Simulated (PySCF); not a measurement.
PySCF input (TPSSh/def2-TZVPD):

```python
from pyscf import gto, scf, dft

mol = gto.M(
    atom='''
    Si    0.00296417   -0.00425740    0.93626949
    Br    1.06311508   -1.61260081   -0.19795821
    Br   -1.06430074    1.61430377   -0.17654958
    ''',
    basis='def2-tzvpd',
    charge=0,
    spin=2,
    verbose=4,
)

mf = dft.UKS(mol, xc='tpssh').density_fit(auxbasis='def2-universal-jkfit')
mf.grids.level = 3
mf.conv_tol = 1e-9
mf.max_cycle = 100
mf.max_memory = 1500
mf.kernel()
if not mf.converged:
    mf = mf.newton()
    mf.kernel(mf.make_rdm1())
for _ in range(2):
    mo, _, stable, _ = mf.stability(return_status=True)
    if stable:
        break
    mf.kernel(mf.make_rdm1(mo, mf.mo_occ))
mf.analyze()
```

Output:

```
PySCF version 2.14.0

[INPUT] verbose = 4
[INPUT] num. atoms = 3
[INPUT] num. electrons = 84
[INPUT] charge = 0
[INPUT] spin (= nelec alpha-beta = 2S) = 2
[INPUT] symmetry False subgroup None
[INPUT] Mole.unit = angstrom
[INPUT] Symbol           X                Y                Z      unit          X                Y                Z       unit  Magmom
[INPUT]  1 Si     0.002964170000  -0.004257400000   0.936269490000 AA    0.005601469487  -0.008045320003   1.769292914886 Bohr   0.0
[INPUT]  2 Br     1.063115080000  -1.612600810000  -0.197958210000 AA    2.008996340095  -3.047373879152  -0.374086801009 Bohr   0.0
[INPUT]  3 Br    -1.064300740000   1.614303770000  -0.176549580000 AA   -2.011236912772   3.050592007153  -0.333630353607 Bohr   0.0

nuclear repulsion = 399.703254916479
number of shells = 53
number of NR pGTOs = 293
number of NR cGTOs = 157
basis = def2-tzvpd
ecp = {}

******** <class 'pyscf.df.df_jk.DFUKS'> ********
method = DFUKS
initial guess = minao
damping factor = 0
level_shift factor = 0
DIIS = <class 'pyscf.scf.diis.CDIIS'>
diis_start_cycle = 1
diis_space = 8
diis_damp = 0
SCF conv_tol = 1e-09
SCF conv_tol_grad = None
SCF max_cycles = 100
direct_scf = False
number electrons alpha = 43  beta = 41
XC library pyscf.dft.libxc version 7.1.2
    S. Lehtola, C. Steigemann, M. J. T. Oliveira, and M. A. L. Marques,  SoftwareX 7, 1–5 (2018)
XC functionals = tpssh
    V. N. Staroverov, G. E. Scuseria, J. Tao, and J. P. Perdew,  J. Chem. Phys. 119, 12129 (2003)
radial grids:
    Treutler-Ahlrichs [JCP 102, 346 (1995); DOI:10.1063/1.469408] (M4) radial grids

becke partition: Becke, JCP 88, 2547 (1988); DOI:10.1063/1.454033
pruning grids: <function nwchem_prune>
grids dens level: 3
symmetrized grids: False
atomic radii adjust function: <function treutler_atomic_radii_adjust>
small_rho_cutoff = 0
Set gradient conv threshold to 3.16228e-05
tot grids = 60032
******** <class 'pyscf.df.df.DF'> ********
auxbasis = def2-universal-jkfit
init E= -5435.77395801218
  alpha nocc = 43  HOMO = -0.121021888403515  LUMO = -0.0563848350658063
  beta  nocc = 41  HOMO = -0.319686444931468  LUMO = -0.232839562859692

WARN: HOMO -0.121021888403515 >= LUMO -0.232839562859692

cycle= 1 E= -5437.62217502728  delta_E= -1.85  |g|= 0.349  |ddm|= 1.43
  alpha nocc = 43  HOMO = -0.203433315835296  LUMO = -0.0545060589199355
[...]
WARN: HOMO -0.180765051503359 >= LUMO -0.18500525672955

Extra cycle  E= -5437.64901179303  delta_E= -5.46e-12  |g|= 6.32e-06  |ddm|= 1.4e-05
converged SCF energy = -5437.64901179303  <S^2> = 2.0049178  2S+1 = 3.0032767
uhf_internal: lowest eigs of H = [0.16568974 0.18878138 0.18951065]
<class 'pyscf.df.df_jk.DFUKS'> wavefunction is stable in the internal stability analysis
**** SCF Summaries ****
Total Energy =                       -5437.649011793032514
Nuclear Repulsion Energy =             399.703254916478727
One-electron Energy =                -8361.993976724399545
Two-electron Energy =                 2524.641710014888304
Two-electron Coulomb Energy =         2728.025090829652981
DFT Exchange-Correlation Energy =     -203.383380814764848
HOMO-LUMO gap [eV] =                    -0.115381861213903
**** MO energy ****
                             alpha | beta                alpha | beta
MO #1   energy= -482.581659961409  | -482.580965564505  occ= 1 | 1
MO #2   energy= -482.581659576177  | -482.580965176321  occ= 1 | 1
MO #3   energy= -66.0660581292664  | -66.0593934761208  occ= 1 | 1
MO #4   energy= -62.2950692434041  | -62.2947866137145  occ= 1 | 1
MO #5   energy= -62.2950682446256  | -62.2947856294542  occ= 1 | 1
MO #6   energy= -56.0813630375495  | -56.080383079047   occ= 1 | 1
MO #7   energy= -56.0813536592636  | -56.0803730288596  occ= 1 | 1
MO #8   energy= -56.0784968140422  | -56.0781610374781  occ= 1 | 1
MO #9   energy= -56.0784927859046  | -56.0781563415725  occ= 1 | 1
MO #10  energy= -56.0782367054058  | -56.0776592075757  occ= 1 | 1
MO #11  energy= -56.0782347735749  | -56.0776572738935  occ= 1 | 1
MO #12  energy= -8.64171118553261  | -8.64069725456506  occ= 1 | 1
MO #13  energy= -8.64170986856728  | -8.64069632396487  occ= 1 | 1
MO #14  energy= -6.46192832279683  | -6.46005563337211  occ= 1 | 1
MO #15  energy= -6.46192790247751  | -6.46005494527092  occ= 1 | 1
MO #16  energy= -6.45337594379822  | -6.45274169074318  occ= 1 | 1
MO #17  energy= -6.45337514105314  | -6.45274093226155  occ= 1 | 1
MO #18  energy= -6.45244312074064  | -6.45137142891072  occ= 1 | 1
MO #19  energy= -6.45244292439584  | -6.45137115996188  occ= 1 | 1
MO #20  energy= -5.29030848434319  | -5.28278810447557  occ= 1 | 1
MO #21  energy= -3.6398460083827   | -3.63234481661392  occ= 1 | 1
MO #22  energy= -3.63767461302252  | -3.63137814789221  occ= 1 | 1
MO #23  energy= -3.63705765459931  | -3.62332996544479  occ= 1 | 1
MO #24  energy= -2.58567980048524  | -2.58396598061999  occ= 1 | 1
MO #25  energy= -2.58567664535652  | -2.58396353292336  occ= 1 | 1
MO #26  energy= -2.58344745288877  | -2.5820666247457   occ= 1 | 1
MO #27  energy= -2.58344628966526  | -2.58206352032406  occ= 1 | 1
MO #28  energy= -2.58273079079509  | -2.58101277128496  occ= 1 | 1
MO #29  energy= -2.58272982856847  | -2.58101035320195  occ= 1 | 1
MO #30  energy= -2.57617509121996  | -2.57534444108948  occ= 1 | 1
MO #31  energy= -2.57617417627956  | -2.57534306604327  occ= 1 | 1
MO #32  energy= -2.57615405806255  | -2.57530309920305  occ= 1 | 1
MO #33  energy= -2.57615332501338  | -2.57530219813747  occ= 1 | 1
MO #34  energy= -0.787219096751583 | -0.776430074691675 occ= 1 | 1
MO #35  energy= -0.772437050350835 | -0.762749344584158 occ= 1 | 1
MO #36  energy= -0.502812175452954 | -0.464081305989394 occ= 1 | 1
MO #37  energy= -0.391758975820116 | -0.37700839006537  occ= 1 | 1
MO #38  energy= -0.343495546864878 | -0.329539167454326 occ= 1 | 1
MO #39  energy= -0.33929546816219  | -0.322098776902181 occ= 1 | 1
MO #40  energy= -0.314599372583424 | -0.305900292009355 occ= 1 | 1
MO #41  energy= -0.308922374461612 | -0.304839889494084 occ= 1 | 1
MO #42  energy= -0.279973424531597 | -0.18500525672955  occ= 1 | 0
MO #43  energy= -0.180765051503359 | -0.0788546281480276 occ= 1 | 0
MO #44  energy= -0.0644668364782088 | -0.0364380601306884 occ= 0 | 0
MO #45  energy= -0.0258015951613775 | -0.00159436163455062 occ= 0 | 0
MO #46  energy= 0.00319310950689378 | 0.0103530481904706 occ= 0 | 0
MO #47  energy= 0.0251991135814586 | 0.0328659835356819 occ= 0 | 0
MO #48  energy= 0.0287220167780605 | 0.0357686012757381 occ= 0 | 0
MO #49  energy= 0.0294647200200786 | 0.0395000741399625 occ= 0 | 0
MO #50  energy= 0.0383553321458091 | 0.0470340301252833 occ= 0 | 0
MO #51  energy= 0.0461197636256498 | 0.0493824087505651 occ= 0 | 0
MO #52  energy= 0.0520075874653466 | 0.054113799073173  occ= 0 | 0
MO #53  energy= 0.0618821960736575 | 0.0767588598871866 occ= 0 | 0
MO #54  energy= 0.0726660194773405 | 0.0829771431848638 occ= 0 | 0
MO #55  energy= 0.0916253457356615 | 0.100512221751794  occ= 0 | 0
MO #56  energy= 0.0959689277017362 | 0.108130896824732  occ= 0 | 0
MO #57  energy= 0.104783973923686  | 0.11562438232849   occ= 0 | 0
MO #58  energy= 0.136322728647765  | 0.140567618826958  occ= 0 | 0
MO #59  energy= 0.139531704639576  | 0.155895097978675  occ= 0 | 0
MO #60  energy= 0.150351158727124  | 0.16326342265758   occ= 0 | 0
MO #61  energy= 0.162400008284588  | 0.168307540027933  occ= 0 | 0
MO #62  energy= 0.163509503133935  | 0.173054832559918  occ= 0 | 0
MO #63  energy= 0.164180818037122  | 0.175464073283178  occ= 0 | 0
MO #64  energy= 0.17052639935434   | 0.184582591201315  occ= 0 | 0
MO #65  energy= 0.187102679225513  | 0.197425862773482  occ= 0 | 0
MO #66  energy= 0.196925241463046  | 0.205710000879961  occ= 0 | 0
MO #67  energy= 0.198075263989615  | 0.207361867712402  occ= 0 | 0
MO #68  energy= 0.205452723953592  | 0.212518601252217  occ= 0 | 0
MO #69  energy= 0.213790998836219  | 0.220517628551665  occ= 0 | 0
MO #70  energy= 0.249376297536875  | 0.269075439339016  occ= 0 | 0
MO #71  energy= 0.274472663678826  | 0.300856836158815  occ= 0 | 0
MO #72  energy= 0.283817538048643  | 0.31366572437146   occ= 0 | 0
MO #73  energy= 0.29844450424654   | 0.319977406482254  occ= 0 | 0
MO #74  energy= 0.300136114310769  | 0.322924648409439  occ= 0 | 0
MO #75  energy= 0.308589506609357  | 0.324528688370594  occ= 0 | 0
MO #76  energy= 0.328600017195351  | 0.343984503087448  occ= 0 | 0
MO #77  energy= 0.388173342242052  | 0.401617211409102  occ= 0 | 0
MO #78  energy= 0.399694258785001  | 0.419457834422083  occ= 0 | 0
MO #79  energy= 0.423156946558917  | 0.429533937137223  occ= 0 | 0
MO #80  energy= 0.424084478235427  | 0.432294002919375  occ= 0 | 0
MO #81  energy= 0.431355739443475  | 0.438083460009348  occ= 0 | 0
MO #82  energy= 0.438137393797353  | 0.442268854525478  occ= 0 | 0
MO #83  energy= 0.438577709862646  | 0.449755856329676  occ= 0 | 0
MO #84  energy= 0.445981189676876  | 0.451095390532934  occ= 0 | 0
MO #85  energy= 0.448819346282699  | 0.458955037642611  occ= 0 | 0
MO #86  energy= 0.479526176253583  | 0.496401423663897  occ= 0 | 0
MO #87  energy= 0.482142902018911  | 0.500426481043461  occ= 0 | 0
MO #88  energy= 0.501280293914158  | 0.517176588498897  occ= 0 | 0
MO #89  energy= 0.526215181051269  | 0.540546712942664  occ= 0 | 0
MO #90  energy= 0.537721804893122  | 0.564742471788799  occ= 0 | 0
MO #91  energy= 0.55890641190797   | 0.571325868750797  occ= 0 | 0
MO #92  energy= 0.565264885699255  | 0.573551946839431  occ= 0 | 0
MO #93  energy= 0.593240898652759  | 0.613728569629579  occ= 0 | 0
MO #94  energy= 0.620165761811919  | 0.633152482750093  occ= 0 | 0
MO #95  energy= 0.94706856913229   | 0.99057514616553   occ= 0 | 0
MO #96  energy= 0.960194168874319  | 0.990669852567305  occ= 0 | 0
MO #97  energy= 0.966886903711654  | 1.00109995767875   occ= 0 | 0
MO #98  energy= 0.977993461749262  | 1.00504968568776   occ= 0 | 0
MO #99  energy= 0.991506863038023  | 1.02543006725547   occ= 0 | 0
MO #100 energy= 1.00156295103716   | 1.02842410157789   occ= 0 | 0
MO #101 energy= 1.01475082524554   | 1.03042904890125   occ= 0 | 0
MO #102 energy= 1.03872515770401   | 1.06090557009602   occ= 0 | 0
MO #103 energy= 1.08278103002946   | 1.11186318780956   occ= 0 | 0
MO #104 energy= 1.08979451673978   | 1.12006663001308   occ= 0 | 0
[...]
```

This is an excited triplet: at this geometry the singlet lies 1.89 eV lower at RI-MP2/CBS(def2-TZVPPD,def2-QZVPPD)+[CCSD(T)-MP2]/def2-TZVPPD.
